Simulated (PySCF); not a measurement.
Compound: C2H8GaNSi.
Structure used (PBE0-D3(BJ)/def2-SVP), in Å, numbered top down from 1:
```xyz
13
C2H8GaNSi angstrom
C      2.542   -0.664   -0.080
Si     1.437    0.051    1.239
C     -0.289    0.217    0.510
N     -1.338    0.312    0.035
Ga    -3.288    0.458   -0.834
H      3.566   -0.774    0.310
H      2.181   -1.654   -0.395
H      2.574   -0.006   -0.961
H      1.810    1.429    1.655
H      1.268   -0.833    2.423
H     -3.989    1.231    0.351
H     -3.560   -1.091   -0.984
H     -2.884    1.272   -2.126
```

Jobs on this species (13 atoms, 72 electrons) with PySCF (density fitting). Hardware of each: Arm Neoverse V1, one thread, no GPU, shared host. Times come from a shared host and carry two figures at best. Peak memory is the resident size of the whole Python process, interpreter and libraries included.

Question: Rank these jobs by wall time, shortest first.
A. delta-SCF UKS PBE, pcX-2 on the ionised atom, pcseg-1 elsewhere, spin-free X2C; ΔSCF core ionisation, 5 holes; 169 basis functions
B. delta-SCF UKS HF, pcX-2 on the ionised atom, pcseg-1 elsewhere, spin-free X2C; ΔSCF core ionisation, 5 holes; 169 basis functions
C. PBE0-D3(BJ)/def2-SVP, grid level 1; geometry optimisation from a UFF start shaken at random; 132 basis functions

Answer: A (24 s), B (41 s), C (68 s).

All jobs:

```
                                                                 level and settings                                                     work  basis functions  SCF cycles  wall time  peak memory
     delta-SCF UKS PBE, pcX-2 on the ionised atom, pcseg-1 elsewhere, spin-free X2C                            ΔSCF core ionisation, 5 holes              169          86       24 s     0.54 GiB
    delta-SCF UKS SCAN, pcX-1 on the ionised atom, pcseg-1 elsewhere, spin-free X2C                            ΔSCF core ionisation, 5 holes              149          86       31 s     0.45 GiB
delta-SCF UKS SCAN, def2-TZVP on the ionised atom, pcseg-1 elsewhere, spin-free X2C                            ΔSCF core ionisation, 5 holes              146          85       35 s     0.43 GiB
 delta-SCF UKS SCAN, pcX-2 on the ionised atom, pcseg-1 elsewhere, non-relativistic                            ΔSCF core ionisation, 5 holes              169          89       38 s     0.55 GiB
    delta-SCF UKS SCAN, pcX-2 on the ionised atom, pcseg-1 elsewhere, spin-free X2C                            ΔSCF core ionisation, 5 holes              169          89       38 s     0.52 GiB
      delta-SCF UKS HF, pcX-2 on the ionised atom, pcseg-1 elsewhere, spin-free X2C                            ΔSCF core ionisation, 5 holes              169          82       41 s     0.61 GiB
   delta-SCF UKS B3LYP, pcX-2 on the ionised atom, pcseg-1 elsewhere, spin-free X2C                            ΔSCF core ionisation, 5 holes              169          79       60 s     0.68 GiB
    delta-SCF UKS PBE0, pcX-2 on the ionised atom, pcseg-1 elsewhere, spin-free X2C                            ΔSCF core ionisation, 5 holes              169          79       60 s     0.69 GiB
                                                 PBE0-D3(BJ)/def2-SVP, grid level 1  geometry optimisation from a UFF start shaken at random              132          54       68 s     0.53 GiB
```

Question: What do all jobs in the table cost together?

Answer: About 6.6 min; the longest takes about 17 % of that, and about 2.8 times as long as the shortest.
